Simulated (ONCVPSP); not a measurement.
## hafnium (Hf): ONCV pseudisation with PBEsol, scalar-relativistic reference atom.

| Item | Value |
| --- | --- |
| Element | hafnium (Hf) |
| Generator | ONCVPSP 4.0.1 |
| Type | optimised norm-conserving Vanderbilt (ONCV) |
| Functional | PBEsol |
| Relativity | scalar-relativistic |
| Frozen core | [Kr] 4d10 |
| Valence charge | 26 |
| Reference configuration | 4f13 5s2 5p6 5d3 6s2 |
| Partial waves | 5s+6s: rc 2.00 bohr, ncon 4, nbas 7, qcut 7.4 1/bohr, 2 projectors; 5p: rc 2.15 bohr, ncon 4, nbas 7, qcut 7.4 1/bohr, 1 projector; 5d: rc 2.55 bohr, ncon 4, nbas 9, qcut 7.2 1/bohr, 2 projectors, debl 2.6 Ha; 4f: rc 1.10 bohr, ncon 5, nbas 10, qcut 18 1/bohr, 2 projectors, debl 3.6 Ha |
| Local potential | polynomial inside 0.80 bohr (lpopt 5, dvloc0 0 Ha) |
| Core correction | Teter function fitted to the true core (icmod 2), fcfact 0.5 |

All-electron outer shells of the reference configuration (PBEsol, scalar-relativistic, ld1.x):

```csv
shell,level (eV),outermost node (bohr),outermost maximum (bohr)
4d,-215.27,0.23,0.47
5s,-71.07,0.55,1.01
5p,-38.65,0.59,1.15
4f,-24.65,–,0.45
6s,-5.36,1.34,2.82
5d,-3.74,0.66,1.61
```

Calculated quality:

```json
{"Cutoffs needed": "133 Ha and 145 Ha (the cutoffs (Ha) at which the residual kinetic energy of the hardest occupied pseudo-wave falls to 1 and 0.1 mHa per electron)", "Ghost test": "ghosts flagged at negative energy: s at -300.2 eV, p at -80.9 eV; no localised positive-energy state flagged; a true bound ghost makes a file unfit for plane-wave use", "Configuration tests": "1 of 4 tests not solved or not reliable", "rms error of d²Exc/dni dnj": "5.00 mHa without and 1.80 mHa with the model core"}
```

Generation and tests took about 5.6 s on one core of a shared server CPU.
